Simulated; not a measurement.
Species: C₂H₄Si₂ with one electron removed (charge 1, multiplicity 2), formula C$_{2}$H$_{4}$Si$_{2}$.

Q: How many basis functions does frozen-core CCSD(T)/cc-pVTZ // PBE0-D4/def2-TZVP run with an electronic-structure code use, how many core orbitals are frozen, and how many electrons are correlated?

A: 184 basis functions and 12 frozen orbitals, which leaves 19 correlated electrons. Core time is of the order of minutes.
